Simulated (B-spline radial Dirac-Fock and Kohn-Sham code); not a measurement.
**Fm⁴⁺: scattering cross sections and density moments**

System: Fm⁴⁺, [Rn] 5f10.

Input file task.json (cfg lists n, l and occupation; rrms is the nuclear radius in fm):

```json
{"items": [{
  "Z": 100,
  "q": 4,
  "cfg": [[1, 0, 2], [2, 0, 2], [2, 1, 6], [3, 0, 2], [3, 1, 6], [3, 2, 10], [4, 0, 2], [4, 1, 6], [4, 2, 10], [4, 3, 14], [5, 0, 2], [5, 1, 6], [5, 2, 10], [5, 3, 10], [6, 0, 2], [6, 1, 6]],
  "A": 257,
  "rrms": 5.8852,
  "do": ["scatter"],
  "s": [0.0, 0.09, 0.12, 0.14, 0.18, 0.22, 0.27, 0.33, 0.41, 0.5, 0.62, 0.76, 0.94, 1.15, 1.42, 1.75, 2.16, 2.66, 3.27, 4.03, 4.97, 6.12, 7.55],
  "pz": [0, 0.1, 0.2, 0.3, 0.4, 0.5, 0.6, 0.8, 1.0, 1.2, 1.4, 1.6, 1.8, 2.0, 2.5, 3.0, 4.0, 5.0, 7.0, 10.0, 15.0, 20.0, 30.0, 40.0, 60.0, 100.0],
  "hv_scatter": [1000, 5000, 17479.3, 30000, 50000, 100000, 500000, 1000000]
}]}
```

Command: `python xray_run.py task.json out`

Calculated with a radial finite-basis atomic code, using Dirac-Fock orbitals of the configuration average with a finite nucleus.

```
Sum of ⟨r⟩                          : 46.53 bohr
Sum of ⟨r²⟩                         : 44.36 bohr²
Sum of ⟨1/r⟩                        : 918.67 per bohr
Langevin diamagnetic susceptibility : -35.1 × 10⁻⁶ cm³/mol
Lamb shielding (α²/3)Σ⟨1/r⟩         : 16310 ppm
```

Coherent scattering is the Thomson cross section weighted by f₀², without anomalous dispersion; incoherent scattering is Klein-Nishina weighted by S. The Lamb formula is the non-relativistic shielding expression. Electron correlation is left out.

```
hν (keV)  coherent (b)  incoherent (b)  incoherent per electron (b)
       1          5999          0.7094                      0.00739
       5          4199           8.143                       0.0848
 17.4793          1515           23.39                        0.244
      30         772.8           30.55                        0.318
      50         376.2           35.89                        0.374
     100         124.7           38.44                        0.400
     500         7.150           26.84                        0.280
    1000         1.913           19.99                        0.208
```

Incoherent scattering overtakes coherent scattering between 100 and 500 keV.
